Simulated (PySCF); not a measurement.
Compound: [closo-1-(CF3)B12H11]2-, CH₁₁B₁₂F₃ (charge -2).
Bonds: B1–B2, B1–B3, B1–B8, B1–B10, B1–B11, B1–C13, B2–B6, B2–B8, B2–B9, B2–B11, B3–B5, B3–B8, B3–B10, B3–B12, B4–B5, B4–B6, B4–B7, B4–B9, B4–B12, B5–B6, B5–B8, B5–B12, B6–B8, B6–B9, B7–B9, B7–B10, B7–B11, B7–B12, B9–B11, B10–B11, B10–B12, C13–F14, C13–F15, C13–F16. Hydrogens: H17 on B2; H18 on B3; H19 on B4; H20 on B5; H21 on B6; H22 on B7; H23 on B8; H24 on B9; H25 on B10; H26 on B11; H27 on B12.

Computed, not measured: PySCF, PBE0-D3(BJ)/def2-SVP geometry optimisation, gas phase.

(1) How far are the bound atoms from B1?

(2) List the angles at B1.

(3) Describe the arrangement about B1 in numbers.

(4) How far are the bound atoms from B2?

(5) List the angles at B2.

(6) Describe the arrangement about B2 in numbers.

(7) What are the other bond lengths?

(8) Give some angles away from the centre.

Results:

(1) 6 atoms: C13 1.611 Å, B8 1.775 Å, B10 1.775 Å, B11 1.775 Å, B2 1.779 Å, B3 1.779 Å. The nearest atom not counted as bound is F16, at 2.50 Å (others tie with it).

(2) 
```csv
angle,degrees,distance of the outer atoms (Å)
B3–B1–C13,121.3,2.96
B2–B1–C13,121.2,2.95
B8–B1–C13,121.1,2.95
B10–B1–C13,121.1,2.95
B11–B1–C13,121.1,2.95
B8–B1–B11,109.0,2.89
B8–B1–B10,109.0,2.89
B2–B1–B10,109.0,2.89
B3–B1–B11,108.9,2.89
B2–B1–B3,108.9,2.89
B10–B1–B11,60.5,1.79
B2–B1–B8,60.4,1.79
B3–B1–B8,60.4,1.79
B2–B1–B11,60.4,1.79
B3–B1–B10,60.3,1.79
```

(3) The three widest angles are 121.3°, 121.2° and 121.1°, the others run from 60.3° to 121.1°. Some of the bound atoms are bonded to each other.

(4) 6 atoms: H17 1.215 Å, B1 1.779 Å, B9 1.779 Å, B6 1.780 Å, B11 1.787 Å, B8 1.788 Å. The nearest atom not counted as bound is H21, at 2.63 Å (others tie with it).

(5) 
```
     angle  degrees  distance of the outer atoms (Å)
 B9–B2–H17    122.3                             2.64
 B6–B2–H17    122.2                             2.64
 B1–B2–H17    121.7                             2.63
B11–B2–H17    121.6                             2.63
 B8–B2–H17    121.4                             2.63
  B8–B2–B9    108.1                             2.89
 B6–B2–B11    108.1                             2.89
 B8–B2–B11    107.9                             2.89
  B1–B2–B6    107.4                             2.87
  B1–B2–B9    107.4                             2.87
  B6–B2–B9     60.2                             1.78
  B6–B2–B8     60.0                             1.78
 B9–B2–B11     59.9                             1.78
 B1–B2–B11     59.7                             1.78
  B1–B2–B8     59.7                             1.77
```

(6) The three widest angles are 122.3°, 122.2° and 121.7°, the others run from 59.7° to 121.6°. Some of the bound atoms are bonded to each other.

(7) B4–B5 and 4 like bonds 1.783 Å; B5–B6 and 4 like bonds 1.784 Å; C13–F14, C13–F15, C13–F16 1.361 Å. (A selection.)

(8) B5–B4–B6 60.0°, B5–B4–B7 108.1°, B3–B5–B4 108.0°, B3–B5–B6 108.2°, B3–B5–B8 60.2°, B3–B5–B12 59.9°, B4–B5–B6 60.0°, B6–B5–B12 108.0°, B1–C13–F14 114.3°, F14–C13–F15 104.2°.

Point group: Cs (tolerance 0.08 Å). Charge -2, singlet. Whether so highly charged an anion holds all its electrons in the gas phase wasn't checked; a finite basis holds them in any case. The ion is multiply charged and computed without counter-ions or solvent. PBE0-D3(BJ)/def2-SVP frequencies: not computed here.

Time and hardware: the PBE0-D3(BJ)/def2-SVP geometry optimisation behind this (27 atoms in its input) took 32 min on one thread of Arm Neoverse N1, with a peak memory of 1.8 GiB. The host was shared, so the time is rough.
